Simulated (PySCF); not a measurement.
Input for PySCF:
```python
from pyscf import gto, scf, mp

mol = gto.M(
    atom='''
S     0.000000    0.000000    0.000000
''',
    basis='cc-pvtz',
    charge=-1,
    spin=1,
    verbose=4,
)

mf = scf.UHF(mol)
mf.kernel()

pt = mp.MP2(mf)
pt.kernel()
print('E(MP2) = %.10f' % pt.e_tot)
```

**Question.** Give the SCF-reference HOMO energy at the level MP2/cc-pVTZ in PySCF.

**Answer.** -1.81 eV

**Question.** Estimate the number of basis functions that MP2/cc-pVTZ returns for this input.

**Answer.** 34

**Question.** Predict the MP2 correlation energy from MP2/cc-pVTZ.

**Answer.** -0.1822 Eh

These values belong to the state on which the SCF converged, which isn't shown to be the lowest.
